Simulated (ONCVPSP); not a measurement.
## Logarithmic derivatives: Ac (Z = 89), ONCV

```json
{
 "Element": "Ac (Z = 89)",
 "Generator": "ONCVPSP 4.0.1",
 "Type": "optimised norm-conserving Vanderbilt (ONCV)",
 "Functional": "PBE",
 "Relativity": "scalar-relativistic",
 "Frozen core": "[Xe] 4f14 5d10 6s2",
 "Valence charge": "9",
 "Reference configuration": "6p6 6d1 7s2",
 "Partial waves": "7s: rc 3.90 bohr, ncon 3, nbas 6, qcut 1.5 1/bohr, 2 projectors, debl 2.3 Ha; 6p: rc 2.50 bohr, ncon 5, nbas 9, qcut 4.8 1/bohr, 2 projectors, debl 3.7 Ha; 6d: rc 4.00 bohr, ncon 4, nbas 9, qcut 4.4 1/bohr, 1 projector; f scattering state at 0.18 Ha: rc 4.05 bohr, ncon 4, nbas 7, qcut 2.6 1/bohr, 2 projectors, debl 1.5 Ha",
 "Local potential": "polynomial inside 1.60 bohr (lpopt 5, dvloc0 1 Ha)",
 "Core correction": "polynomial model core, fcfact 0.2"
}
```

In the f channel the program set the typed energies aside and used 0.001, 1.501 Ha.

The phase is arctan(r·R′/R) of the radial function R(r), unwrapped; energies in Ha, scanned from -2 to 5 Ha. A pole is an energy at which the radial function vanishes at the test radius. The pseudo phase is shifted by a multiple of π to meet the all-electron one at the reference energy, and phase errors are pseudo minus all-electron; the curves can meet again beyond the range given. Levels narrower than the energy grid can be missing from the lists of poles. n/a: not evaluated, since a narrow level or a reset projector energy made the automatic matching unsafe.

```tsv
channel	radius (bohr)	reference energy (Ha)	poles, all-electron	poles, pseudo	unbroken range about the reference energy with phases within 0.05 rad	phase error 1 Ha above the reference energy (rad)
s	3.96	-0.14	0.38, 2.52	0.34, 1.85, 2.56, 4.92	n/a	n/a
p	2.54	-0.74	-0.23, 4.28	-0.24, 4.16	below 4.5	-0.001
d	4.06	-0.08	0.10, 1.59, 3.95	0.10, 1.18, 2.32, 4.71	below 0.4	-0.129
f	4.10	0.00	0.04, 1.04, 2.73	0.07, 1.39, 2.72	0.0 to 0.0	+2.896
```

Note: ghosts flagged at negative energy: s at -66.5 eV, f at -308.5 eV; GHOST(+) flagged for f at 37.4 eV, s at 50.8 eV, p at 123.2 eV, f at 215.7 eV. A true bound ghost makes a file unfit for plane-wave use.

Phases in the s channel:

```
E (Ha)  all-electron   pseudo
 -1.98         1.409   -1.731
 -1.80         1.397   -1.742
 -1.62         1.377   -1.756
 -1.44        -1.744   -1.773
 -1.26        -1.786   -1.795
 -1.08        -1.819   -1.826
 -0.90        -1.865   -1.873
 -0.72        -1.941   -1.950
 -0.54        -2.098   -2.110
 -0.36        -2.578   -2.593
 -0.18        -3.861   -3.861
  0.00        -4.425   -4.428
  0.18        -4.607   -4.617
  0.36        -4.704   -4.722
  0.54        -4.777   -4.812
  0.72        -4.855   -4.929
  0.90        -4.974   -5.192
  1.08        -5.272   -6.358
  1.26        -6.543   -7.389
  1.44        -7.423   -7.619
  1.62        -7.630   -7.714
  1.80        -7.718   -7.790
  1.98        -7.768  -10.898
  2.16        -7.803  -10.945
  2.34        -7.831  -10.970
  2.52        -7.854  -10.991
  2.70        -7.878  -11.010
  2.88        -7.902  -11.030
  3.06        -7.931  -11.052
  3.24        -7.970  -11.081
  3.42        -8.033  -11.125
  3.60        -8.171  -11.214
  3.78        -8.724  -11.549
  3.96       -10.334  -13.500
  4.14       -10.716  -13.932
  4.32       -10.829  -14.032
  4.50       -10.883  -14.079
  4.68       -10.915  -14.108
  4.86       -10.939  -14.131
```

The ONCVPSP run behind this needed 4.7 s on one thread (processor not recorded).
